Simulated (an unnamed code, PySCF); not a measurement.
Energy difference R1 + R2 → P1, each structure at its B3LYP-D3(BJ)/def2-TZVP stationary point, reached from a drawn start (curvature not checked).
R1, OH (SMILES [OH]) (charge 0, multiplicity 2):
```xyz
2

O      0.000     0.000     0.488
H      0.000     0.000    -0.488
```
R2: S atom, charge 0, multiplicity 3.
P1: HSO, with H bound to S (SMILES [O]S), charge 0, multiplicity 2.

```csv
level,reaction energy (eV),minus CCSD(T)/aug-cc-pV(T+d)Z,cost
HF/aug-cc-pV(D+d)Z,-1.077,2.213,-
HF/aug-cc-pV(T+d)Z,-1.326,1.964,-
HF/aug-cc-pV(Q+d)Z,-1.354,1.935,-
SVWN5/def2-TZVPPD,-4.939,-1.649,×0.6
revPBE/def2-TZVPPD,-3.715,-0.425,×0.9
r2SCAN/def2-TZVPPD,-3.687,-0.398,×1
B3LYP/def2-TZVPPD,-3.489,-0.199,×1
PBE0/def2-TZVPPD,-3.574,-0.284,×0.9
M06-2X/def2-TZVPPD,-3.492,-0.202,-
CAM-B3LYP/def2-TZVPPD,-3.470,-0.181,×1
wB97X-V/def2-TZVPPD,-3.617,-0.327,×2
B2PLYP/def2-TZVPPD,-3.470,-0.180,×1
MP2/aug-cc-pV(D+d)Z,-2.948,0.342,-
MP2/aug-cc-pV(T+d)Z,-3.410,-0.121,-
MP2/aug-cc-pV(Q+d)Z,-3.532,-0.242,×2
SCS-MP2/aug-cc-pV(T+d)Z,-3.244,0.046,-
SCS-MP2/aug-cc-pV(Q+d)Z,-3.370,-0.080,-
CCSD/aug-cc-pV(T+d)Z,-3.063,0.227,-
CCSD(T)/aug-cc-pV(D+d)Z,-2.862,0.427,×1
CCSD(T)/aug-cc-pV(T+d)Z,-3.290,0.000,×3
```

The comparison column counts from a level with limits of its own. Its triple-zeta basis is not converged for this reaction: from triple to quadruple zeta, MP2 still moves from -3.410 to -3.532 eV. Differences of a few tenths of an eV from it may therefore owe much to the basis.

P less R. No zero-point or thermal terms; open shells are unrestricted; no spin–orbit coupling.

Correlated levels freeze the cores.

Codes used: unnamed code (Gaussian orbitals); PySCF for M06-2X. All values are computed, each at the level named.

Costs are rough ratios of core time to PBE/def2-TZVPPD (about 4 s over the structures, on one shared machine); a dash marks a level with no comparable run of its own.

The unnamed code is a quantum-chemistry and plane-wave program.
